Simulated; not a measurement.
All-electron atom: Es62+ in [Kr] 4d1.

Calculated with a radial shooting solver on a logarithmic mesh with Libxc functionals: scalar-relativistic Kohn-Sham, r2SCAN, spin-polarised, spherical densities, finite nucleus; open shells are filled with parallel spins first (spin-orbit coupling, left out, can overturn this in heavy ions); meta-GGA in the generalised Kohn-Sham scheme; Fermi nuclear charge, rms radius 5.85 fm (estimated from 0.836 A^(1/3) + 0.57 fm).

Energy parts (eV):
total: -832655.39
kinetic: 1029835.81
electron-nucleus: -1993514.83
Hartree: 141567.58
exchange-correlation: -10543.96

Orbitals (lengths in bohr, moments of r in powers of bohr):
orbital  occ.  eigenvalue (eV)      <r^2>
1s up       1        -142857.6  0.0002114
1s down     1        -142857.6  0.0002114
2s up       1        -30521.09   0.003118
2s down     1        -30518.46   0.003118
2p up       3        -25359.84   0.002908
2p down     3        -25357.57   0.002908
3s up       1        -10505.75    0.01950
3s down     1        -10504.86    0.01950
3p up       3        -9076.620    0.02134
3p down     3        -9075.526    0.02133
3d up       5        -8011.487    0.01770
3d down     5        -8009.399    0.01769
4s up       1        -4989.877    0.07682
4s down     1        -4983.358    0.07684
4p up       3        -4463.774    0.08625
4p down     3        -4457.364    0.08628
4d up       1        -4036.247    0.08547
4d down     0        -4029.691    0.08548

The highest occupied level is 4d up at -4036.2 eV. Summed over all electrons, <r^2> = 1.125 bohr^2, which gives a Langevin (diamagnetic) susceptibility term of -0.891 x 10^-6 cm^3/mol. For comparison, the ionisation energy in NIST's Atomic Spectra Database is 4120 eV (theoretical). In exact Kohn-Sham theory the highest level is minus the ionisation energy, but local and semilocal functionals leave it too shallow, through self-interaction and a potential that decays too fast; potentials with the right tail come closer. Spin moment in Bohr magnetons: 1. The electron density at the nucleus is 1.256e+07 e/bohr^3 (large components only).

Timing: the calculation behind this needed 0.25 s (wall time) on one thread (processor not recorded).
